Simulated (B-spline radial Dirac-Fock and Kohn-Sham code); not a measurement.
EELS cross sections of the Rn N5 (4d5/2) edge

System: neutral radon, configuration 1s2 2s2 2p6 3s2 3p6 3d10 4s2 4p6 4d10 4f14 5s2 5p6 5d10 6s2 6p6. Method: the first Born approximation with generalised oscillator strengths from a Dirac-Hartree-Slater potential (longitudinal and transverse terms; continuum final states only, so no white lines or fine structure). Computed with a radial finite-basis atomic code. The edge is taken at 541.0 eV (tabulated value).

Input of the calculation (task.json; shells as n, l, electrons):

```json
{"items": [{
  "Z": 86,
  "q": 0,
  "cfg": [[1, 0, 2], [2, 0, 2], [2, 1, 6], [3, 0, 2], [3, 1, 6], [3, 2, 10], [4, 0, 2], [4, 1, 6], [4, 2, 10], [4, 3, 14], [5, 0, 2], [5, 1, 6], [5, 2, 10], [6, 0, 2], [6, 1, 6]],
  "A": 222,
  "rrms": 5.6915,
  "do": "eels",
  "beams": [[60, 50], [80, 100], [100, 10], [100, 50], [100, 100], [120, 5], [120, 50], [120, 100], [200, 5], [200, 20], [200, 50], [200, 100], [300, 10], [300, 20]],
  "edges": {"N5": 541.0}
}]}
```

Run with: `python xray2_run.py task.json out`

Partial cross sections σ(β, Δ) in barn, integrated over a window Δ above the edge and up to the collection semi-angle β, for parallel illumination:

| E₀ (kV) | β (mrad) | Δ = 25 eV | Δ = 50 eV | Δ = 100 eV | Δ = 200 eV | Δ = 300 eV |
| --- | --- | --- | --- | --- | --- | --- |
| 60 | 50 | 733 | 1460 | 2840 | 5740 | 8340 |
| 80 | 100 | 756 | 1490 | 2910 | 6000 | 8950 |
| 100 | 10 | ? | ? | ? | ? | ? |
| 100 | 50 | 585 | 1160 | 2260 | 4610 | 6780 |
| 100 | 100 | 664 | 1310 | 2560 | 5260 | 7850 |
| 120 | 5 | 170 | 336 | 622 | 1100 | 1460 |
| 120 | 50 | 542 | 1070 | 2090 | 4270 | 6290 |
| 120 | 100 | 599 | 1180 | 2310 | 4740 | 7070 |
| 200 | 5 | 187 | 371 | 695 | 1250 | 1700 |
| 200 | 20 | 355 | 708 | 1370 | 2690 | 3840 |
| 200 | 50 | 444 | 879 | 1710 | 3490 | 5160 |
| 200 | 100 | 462 | 915 | 1780 | 3640 | 5420 |
| 300 | 10 | 267 | 535 | 1020 | 1940 | 2720 |
| 300 | 20 | 326 | 650 | 1260 | 2510 | 3630 |

Task: Give the row for 100 kV and 10 mrad.

Result: 297 b for 25 eV, 591 b for 50 eV, 1110 b for 100 eV, 2020 b for 200 eV, 2750 b for 300 eV.
